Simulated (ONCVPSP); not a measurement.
# Zn ONCV: all-electron and pseudo phase curves

* Element: Zn (Z = 30)
* Generator: ONCVPSP 4.0.1
* Type: optimised norm-conserving Vanderbilt (ONCV)
* Functional: PBE
* Relativity: scalar-relativistic
* Frozen core: [Ne]
* Valence charge: 20
* Reference configuration: 3s2 3p6 3d10 4s2
* Partial waves: 3s+4s: rc 1.30 bohr, ncon 4, nbas 8, qcut 8.1 1/bohr, 3 projectors, debl 1.3 Ha; 3p: rc 1.05 bohr, ncon 4, nbas 8, qcut 11.3 1/bohr, 2 projectors, debl 2.7 Ha; 3d: rc 1.10 bohr, ncon 3, nbas 8, qcut 17.1 1/bohr, 3 projectors, debl 0.5 Ha; f scattering state at 0.07 Ha: rc 1.40 bohr, ncon 3, nbas 7, qcut 7 1/bohr, 2 projectors, debl 0.8 Ha
* Local potential: polynomial inside 1.00 bohr (lpopt 1, dvloc0 0 Ha)
* Core correction: none

In the p channel the program set the typed energies aside and used -3.065, 0.250 Ha.

The phase is arctan(r·R′/R) of the radial function R(r), unwrapped; energies in Ha, scanned from -6 to 5 Ha. A pole is an energy at which the radial function vanishes at the test radius. The pseudo phase is shifted by a multiple of π to meet the all-electron one at the reference energy, and phase errors are pseudo minus all-electron; the curves can meet again beyond the range given. Levels narrower than the energy grid can be missing from the lists of poles.

For each channel, where are the poles, and over which energies does the pseudopotential scatter like the atom?

```csv
channel,radius (bohr),reference energy (Ha),"poles, all-electron","poles, pseudo",unbroken range about the reference energy with phases within 0.05 rad,phase error 1 Ha above the reference energy (rad)
s,1.32,-0.22,-4.43,-4.43,the whole range,+0.000
p,1.07,-3.06,-1.61,-1.61,the whole range,-0.000
d,1.12,-0.37,0.94,0.94,the whole range,-0.000
f,1.42,0.07,none,none,the whole range,-0.000
```

Phases in the p channel:

| E (Ha) | all-electron | pseudo |
| --- | --- | --- |
| -5.96 | 0.880 | 0.880 |
| -5.40 | 0.681 | 0.682 |
| -4.84 | 0.308 | 0.308 |
| -4.28 | -0.313 | -0.313 |
| -3.72 | -0.890 | -0.890 |
| -3.16 | -1.216 | -1.216 |
| -2.60 | -1.395 | -1.395 |
| -2.04 | -1.508 | -1.508 |
| -1.48 | -1.587 | -1.587 |
| -0.92 | -1.650 | -1.650 |
| -0.36 | -1.704 | -1.704 |
| 0.20 | -1.754 | -1.754 |
| 0.76 | -1.805 | -1.805 |
| 1.32 | -1.859 | -1.859 |
| 1.88 | -1.920 | -1.920 |
| 2.44 | -1.995 | -1.995 |
| 3.00 | -2.090 | -2.090 |
| 3.56 | -2.218 | -2.217 |
| 4.12 | -2.399 | -2.399 |
| 4.68 | -2.660 | -2.660 |

Run time: the ONCVPSP run behind this took 20 s of wall time on one thread (processor not recorded).
